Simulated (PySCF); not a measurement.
# SnAt: from constants to spectrum

UHF-CCSD(T) constants of SnAt, ²Π (doublet), unpaired electrons π ↑ (basis Sn def2-SVPD with ECP28, At def2-SVPD with ECP60; scalar-relativistic core potentials; PySCF 2.14; masses 119.9022 and 209.9871 u):

| Item | Value |
| --- | --- |
| ωe | 163.1 cm⁻¹ |
| ωexe | 0.289 cm⁻¹ |
| Be | 0.026991 cm⁻¹ |
| αe | 6.5e-05 cm⁻¹ |
| D (centrifugal) | 2.96e-09 cm⁻¹ |
| De to Sn + At | 2.47 eV |

(1) Give the vibrational terms G(v) and spacings up to v = 6.

(2) How well does the Morse estimate ωe²/(4ωexe) reproduce De, and what is D0?

Correlated steps freeze 8 core orbitals. Correlated levels converge slowly with the basis: in double zeta they bind strong bonds too weakly, by up to about 1 eV, and carry superposition errors of some tenths. These are scalar-relativistic numbers at best; spin–orbit coupling would shift them, the dissociation energy most. The state was picked by a PBE0 search and need not be the measured ground state.

## Answers

(1) G(v) = ωe(v+½) − ωexe(v+½)².

| v | G(v) (cm⁻¹) | G(v) − G(v−1) | Bv (cm⁻¹) |
| --- | --- | --- | --- |
| 0 | 81.5 |  | 0.02696 |
| 1 | 244.0 | 162.5 | 0.02689 |
| 2 | 405.9 | 161.9 | 0.02683 |
| 3 | 567.3 | 161.4 | 0.02676 |
| 4 | 728.1 | 160.8 | 0.02670 |
| 5 | 888.3 | 160.2 | 0.02663 |
| 6 | 1047.9 | 159.6 | 0.02657 |

(2) It gives 2.85 eV, 116 % of the computed De. D0 = De − G(0) = 2.47 − 0.01 = 2.46 eV.
